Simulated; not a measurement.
```yaml
crystal:
  periodic: [false, false, false]
  atoms:
    - {symbol: C, position_ang: [-1.460969, 0.802983, 1.327046]}
    - {symbol: C, position_ang: [-0.391039, -0.133564, 0.922088]}
    - {symbol: C, position_ang: [0.435937, -0.308996, -0.043051]}
    - {symbol: N, position_ang: [0.383898, 0.121966, -1.451426]}
    - {symbol: Si, position_ang: [1.696403, -1.007569, -1.296839]}
    - {symbol: H, position_ang: [-1.195111, 1.582441, 1.839530]}
    - {symbol: H, position_ang: [-1.787252, 1.202210, 0.175770]}
    - {symbol: H, position_ang: [-2.401588, 0.259508, 1.589108]}
    - {symbol: H, position_ang: [-0.108018, -0.829501, 1.932037]}
    - {symbol: H, position_ang: [0.262689, 0.983656, -1.667769]}
    - {symbol: H, position_ang: [1.551985, -2.313293, -2.102596]}
    - {symbol: H, position_ang: [2.897851, -0.508660, -1.216502]}
basis:
  gaussian: {orbitals: aug-cc-pVTZ, fitting: {mean_field: cc-pVTZ-jkfit}, final_grid: {core_spheres: 20, valence_spheres: 16, degree: 47}}
magnetization: {spin_polarized: true, initial_magnetization: 1}
hamiltonian: {xc: {name: rPW86-PBE}}
accuracy: high
```

```sh
$ dft run in.yaml --threads 4 --pin off --events-out ev --progress --plain --max-ram 10444MiB
```

Output, abridged:

```
Error: a molecule whose nuclei and cores have a total charge of 46 cannot have a net charge of 0 together with 1 unpaired electrons
```

In this input the number of unpaired electrons doesn't fit the electron count. The program refused the input.
